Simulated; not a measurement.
Born–Oppenheimer molecular dynamics of BClFH$_{5}$N$_{2}$ (10 atoms, charge 0, multiplicity 1). It starts at the highest image of a converged band. Of that band: The profile has 2 maxima (images 4, 8) with wells between them (image 7): this band takes more than one step, which may be the mechanism or a detour left from its start path. A vibrational analysis at the climbing image gives one clearly imaginary mode, 253i cm⁻¹: a first-order saddle point.

The calculation used RKS PBE0/6-31G*.

```
ensemble                      : NVE (velocity Verlet)
time step                     : 0.5 fs
steps asked                   : 200
starting velocities drawn for : 100 K
seed                          : 8664
```

First frame:

```xyz
10
Properties=species:S:1:pos:R:3
B 0.015 0.070 0.102
N -0.004 0.044 1.652
H -0.884 -0.310 2.025
H 0.779 -0.442 2.084
N 1.229 -0.127 -0.563
H 2.071 0.280 -0.182
H 1.211 -0.053 -1.571
F -1.172 -0.119 -0.457
Cl 0.085 2.689 0.783
H 0.051 1.129 1.798
```

**Question.** What does the run give?

**Answer.** All steps were run.

```json
{
 "steps done": "200",
 "time covered": "100 fs",
 "mean temperature over the second half": "313 K",
 "spread of the potential energy over the second half": "8.2 meV per atom",
 "mean potential energy of the second half above the start": "-22.0 meV per atom"
}
```

The conserved energy stayed within 0.11 meV per atom of its start (net change -0.0005 meV per atom), so the integration is sound. The kinetic energy rose, since the run started high on the potential surface and went downhill. It ends in pieces (BFH4N2 + ClH), so much of that is their flight and rotation, not heat. A run of 0.1 ps of so small a system gives no equilibrium averages. The orbitals stay closed-shell, which can raise the energy where a bond breaks towards radicals; this wasn't checked here.

**Question.** What happens to the structure?

**Answer.** Between its relaxed ends the band would form B1–Cl9, N2–H10 and break Cl9–H10. These pairs go: B1–Cl9 2.71 → 3.55 Å, N2–H10 1.10 → 2.09 Å, Cl9–H10 1.86 → 1.31 Å. In the last frame they stand as before the step (other bonds may differ from the relaxed reactants and products). It ends as BFH4N2 + ClH. Pairs count as bonded within 1.25 times the sum of covalent radii (0.12 Å more for H–H). The details hang on the random start.

**Question.** How do temperature and energy run in time?

**Answer.** 
```csv
time (fs),T (K),potential energy less start (eV),conserved less start (meV/atom)
0,100,0.000,0.00
3,60,0.042,0.08
6,56,0.046,0.07
9,74,0.027,0.01
12,54,0.048,0.08
15,59,0.043,0.06
18,65,0.036,0.02
21,58,0.044,0.08
24,66,0.036,0.06
27,73,0.028,0.03
30,62,0.040,0.08
33,69,0.033,0.06
36,83,0.018,0.03
39,81,0.020,0.07
42,92,0.009,0.06
45,116,-0.016,0.04
48,136,-0.036,0.07
51,182,-0.084,0.05
54,206,-0.109,0.01
57,173,-0.075,0.08
60,251,-0.155,0.02
63,252,-0.157,0.03
66,233,-0.137,0.07
69,299,-0.205,0.06
72,355,-0.264,-0.01
75,317,-0.224,0.08
78,388,-0.297,0.02
81,355,-0.263,0.05
84,370,-0.279,0.05
87,409,-0.320,0.01
90,378,-0.286,0.07
93,434,-0.346,-0.02
96,334,-0.241,0.10
99,392,-0.302,0.01
```

Time of the run: 6.6 min on 2 threads of Intel(R) Xeon(R) Platinum 8488C (Sapphire Rapids) (shared host), peak memory 0.2 GiB.
